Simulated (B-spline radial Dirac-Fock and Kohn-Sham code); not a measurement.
**Form factor and incoherent scattering function of Am⁴⁴⁺**

System: the Am⁴⁴⁺ ion, [Kr] 4d10 4f5.

The run's input, task.json:

```json
{"items": [{
  "Z": 95,
  "q": 44,
  "cfg": [[1, 0, 2], [2, 0, 2], [2, 1, 6], [3, 0, 2], [3, 1, 6], [3, 2, 10], [4, 0, 2], [4, 1, 6], [4, 2, 10], [4, 3, 5]],
  "A": 243,
  "rrms": 5.9048,
  "do": ["scatter"],
  "s": [0.0, 0.05, 0.1, 0.15, 0.2, 0.25, 0.3, 0.35, 0.4, 0.45, 0.5, 0.6, 0.7, 0.8, 0.9, 1.0, 1.1, 1.2, 1.4, 1.6, 1.8, 2.0, 2.5, 3.0, 3.5, 4.0, 5.0, 6.0],
  "pz": [0, 0.1, 0.2, 0.3, 0.4, 0.5, 0.6, 0.8, 1.0, 1.2, 1.4, 1.6, 1.8, 2.0, 2.5, 3.0, 4.0, 5.0, 7.0, 10.0, 15.0, 20.0, 30.0, 40.0, 60.0, 100.0],
  "hv_scatter": [1000, 5000, 8047.8, 10000, 17479.3, 50000, 200000, 1000000]
}]}
```

Command: `python xray_run.py task.json out`

The computed values come from a B-spline atomic structure program: relativistic Hartree-Fock (Dirac-Fock) wave functions, averaged over the configuration. f₀ is the Fourier transform of the spherical electron density, S the Waller-Hartree incoherent function, and s = sin θ/λ. The electron scattering factor follows from the Mott-Bethe formula f_e = 0.023934 Å⁻¹·(Z − f₀)/s².

| s (Å⁻¹) | f₀ | S | f_e (Å) |
| --- | --- | --- | --- |
| 0 | 51.000 | 0.000 | – |
| 0.05 | 50.947 | 0.040 | 421.745 |
| 0.1 | 50.789 | 0.159 | 105.815 |
| 0.15 | 50.527 | 0.355 | 47.307 |
| 0.2 | 50.164 | 0.627 | 26.828 |
| 0.25 | 49.703 | 0.970 | 17.346 |
| 0.3 | 49.148 | 1.379 | 12.194 |
| 0.35 | 48.504 | 1.851 | 9.084 |
| 0.4 | 47.776 | 2.379 | 7.064 |
| 0.45 | 46.972 | 2.957 | 5.677 |
| 0.5 | 46.098 | 3.578 | 4.682 |
| 0.6 | 44.169 | 4.927 | 3.379 |
| 0.7 | 42.051 | 6.374 | 2.586 |
| 0.8 | 39.807 | 7.874 | 2.064 |
| 0.9 | 37.498 | 9.388 | 1.699 |
| 1 | 35.181 | 10.887 | 1.432 |
| 1.1 | 32.908 | 12.350 | 1.228 |
| 1.2 | 30.722 | 13.764 | 1.068 |
| 1.4 | 26.734 | 16.426 | 0.834 |
| 1.6 | 23.377 | 18.872 | 0.670 |
| 1.8 | 20.682 | 21.128 | 0.549 |
| 2 | 18.587 | 23.217 | 0.457 |
| 2.5 | 15.186 | 27.764 | 0.306 |
| 3 | 13.018 | 31.370 | 0.218 |
| 3.5 | 11.148 | 34.168 | 0.164 |
| 4 | 9.417 | 36.375 | 0.128 |
| 5 | 6.789 | 39.690 | 0.084 |
| 6 | 5.381 | 42.103 | 0.060 |

f₀ starts at the number of electrons, 51, and has fallen to half at s ≈ 1.47 Å⁻¹. The sum of ⟨r²⟩ over the electrons is 2.871 bohr². For an ion f_e diverges as s goes to zero, because of the net charge.
